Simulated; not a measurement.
C₅H₁₅GeN (`C[N]([GeH3])C(C)(C)C`) at its PBE0-D4/def2-TZVP geometry, where that method's forces vanish. Total charge 0; spin multiplicity 1.

```
atom   x (Å)   y (Å)   z (Å)
  C1  -0.829  -0.354   1.790
  N2  -0.104   0.397   0.786
 Ge3  -0.601   2.165   0.605
  C4   0.330  -0.365  -0.394
  C5   1.175  -1.561   0.047
  C6   1.203   0.531  -1.265
  C7  -0.856  -0.861  -1.227
  H8  -1.115   0.307   2.610
  H9  -0.201  -1.139   2.224
 H10  -1.750  -0.832   1.422
 H11  -1.207   2.556   1.962
 H12  -1.652   2.406  -0.508
 H13   0.623   3.045   0.303
 H14   1.606  -2.054  -0.827
 H15   0.584  -2.306   0.582
 H16   1.989  -1.232   0.697
 H17   1.595  -0.036  -2.111
 H18   2.043   0.928  -0.692
 H19   0.638   1.373  -1.679
 H20  -0.510  -1.419  -2.101
 H21  -1.461  -0.022  -1.580
 H22  -1.501  -1.526  -0.648
```

(1) For each bond, give half the difference of the two atoms' forces along it (eV/Å; positive pushes the atoms apart) under PBE-D4, r2SCAN-D4, B3LYP-D4, ωB97M-V in def2-TZVPP. (Best estimate.)

## Answers

(1) The program gave:
```tsv
bond	length (Å)	PBE-D4	r2SCAN-D4	B3LYP-D4	ωB97M-V
C1–N2	1.448	0.03	0.17	0.17	0.24
C1–H10	1.101	0.11	-0.04	-0.07	-0.10
N2–C4	1.471	0.08	0.14	0.08	0.06
Ge3–H11	1.537	0.04	-0.07	-0.07	-0.09
Ge3–H12	1.550	0.04	-0.05	-0.04	-0.08
Ge3–H13	1.537	0.03	-0.06	-0.06	-0.09
C4–C5	1.529	0.03	0.07	0.11	0.06
C4–C6	1.524	0.00	0.06	0.11	0.09
C4–C7	1.532	0.01	0.06	0.12	0.07
C5–H14	1.092	0.10	-0.04	-0.08	-0.06
C5–H16	1.092	0.09	-0.03	-0.07	-0.05
C6–H17	1.092	0.10	-0.04	-0.09	-0.06
C6–H19	1.094	0.09	-0.04	-0.09	-0.07
C7–H22	1.092	0.10	-0.04	-0.09	-0.07
```

B3LYP here is the variant with VWN-RPA as its local correlation; programs differ in this.

Wall-clock times of runs on this molecule (22 atoms): r2SCAN-D4/def2-TZVPP single point, 14 s; PBE-D4/def2-TZVPP single point, 17 s; PBE0-D4/def2-TZVPP single point, 19 s; B97M-V/def2-TZVPP single point, 30 s; wB97M-V/def2-TZVPP single point, 44 s; PBE0-D4/def2-TZVP relaxation, 63 s. They ran on one NVIDIA H100 GPU, with 5 threads of AMD EPYC 7R13. The hosts and some GPUs were shared, so the times are rough. The program was a development build.
